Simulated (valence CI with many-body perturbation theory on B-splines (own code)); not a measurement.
# Mt³⁷⁺: magnetic and hyperfine properties of the levels

Level of theory: configuration interaction combined with many-body perturbation theory (CI+MBPT): four valence electrons over a frozen Dirac-Fock core [Xe] 4f14, a basis of 7 s, 7 p, 8 d, 6 f, 4 g, 1 h functions for each j, with the one-electron correlation potential Σ1, the two-electron term Σ2, the three-electron term Σ3, Breit, model QED; selected CI, second order for the rest, scaled by the run's own slope (own B-spline code, finite nucleus).

No measured spectrum was set against this ion. As an estimate, large intervals hold to a few tenths of a per cent, small ones and those within an open d or f shell to about a per cent. Excitations out of the core, of the other parity, are not computed and may begin above about 123 eV (a cautious bound); beyond it only levels of the ground parity were kept, without lifetimes.

A/g_I is the dipole constant over the nuclear g factor μ/I (μ in nuclear magnetons, uniformly magnetised nucleus), B/Q the quadrupole constant per barn. Both hold the static response of the core; the bare values leave it out. Large factors of s and p1/2 electrons are usually good to 5 to 10 %; those of open d and f shells near neutrality can be off by tens of per cent, and small factors of p3/2, d and f electrons come from cancelling terms and can be off by a factor of two or in sign, in half-filled shells by more. B is blank for J = 1/2, where it vanishes, and for nearly pure S terms. Energies count from the lowest level. Levels with J = 0 are left out.

Levels are named by their leading jj configuration (3d3/2^4 stands for four electrons in 3d with j = 3/2), which in mixed levels can hold well under half, so a name can repeat and another be missing. Letters in brackets count levels of one name in rising energy.

```tsv
Level	E (eV)	g	A/g_I (MHz)	A/g_I bare	B/Q (MHz/b)	B/Q bare
(5d3/2^3 5d5/2) J=1	30.79	1.497	-8690	-4070	5650	4950
(5d3/2^3 5d5/2) J=4	34.85	1.058	17900	19700	-1890	-2900
(5d3/2^3 5d5/2) J=2	35.68	1.182	10500	13200	25600	23500
(5d3/2^3 5d5/2) J=3	36.59	1.101	15600	17800	19700	17700
(5d3/2^2 5d5/2^2) J=2 [a]	64.25	1.337	-639	2500	11800	10900
(5d3/2^2 5d5/2^2) J=4 [a]	65.58	1.140	13100	15400	-11500	-11300
(5d3/2^2 5d5/2^2) J=3 [a]	65.89	1.197	9040	11600	3730	3300
(5d3/2^2 5d5/2^2) J=5	67.35	1.087	15700	17500	17300	15500
(5d3/2^2 5d5/2^2) J=6	68.58	1.070	17000	18900	22300	19900
(5d3/2^2 5d5/2^2) J=1	68.64	1.040	19800	21800	4140	3620
(5d3/2^2 5d5/2^2) J=3 [b]	69.51	1.050	18800	20700	3490	3150
(5d3/2^2 5d5/2^2) J=4 [b]	70.09	1.036	18700	20200	-2950	-2290
(5d3/2^2 5d5/2^2) J=2 [b]	70.37	1.070	16900	18700	11900	10900
(5d3/2^2 5d5/2^2) J=2 [c]	74.20	0.967	23800	25100	-4580	-4440
(5d3/2^2 5d5/2^2) J=4 [c]	75.66	1.176	10800	13400	34100	31100
(5d3/2^2 5d5/2^2) J=2 [d]	79.53	1.088	16500	18700	-15500	-13900
(5d3/2 5d5/2^3) J=4 [a]	99.21	1.185	9600	12000	-23500	-21800
(5d3/2 5d5/2^3) J=3 [a]	99.43	1.233	5740	8230	4280	4360
(5d3/2 5d5/2^3) J=1 [a]	100.95	1.060	15000	15900	7240	6210
(5d3/2 5d5/2^3) J=5	101.76	1.139	12700	15000	-14600	-13600
(5d3/2 5d5/2^3) J=6	102.14	1.089	15400	17200	29600	27600
(5d3/2 5d5/2^3) J=2 [a]	103.90	1.058	18200	20000	15700	13800
(5d3/2 5d5/2^3) J=3 [b]	104.59	1.088	15700	17500	5350	5630
(5d3/2 5d5/2^3) J=1 [b]	108.68	1.390	-1270	2980	-14800	-13200
(5d3/2 5d5/2^3) J=3 [c]	108.93	1.060	17400	19100	27900	25000
(5d3/2 5d5/2^3) J=4 [b]	109.28	1.055	17600	19300	28500	26500
(5d3/2 5d5/2^3) J=2 [b]	110.03	1.122	13900	16000	-37900	-34500
(5d5/2^4) J=4	136.09	1.176	9780	12000	-23200	-20700
(5d5/2^4) J=2	138.70	1.147	10600	12300	17200	15400
```

Time and hardware: the run behind this took 1.7 min of wall time on one thread of Intel Xeon at 2.3 GHz. The host was shared, so the time is rough.
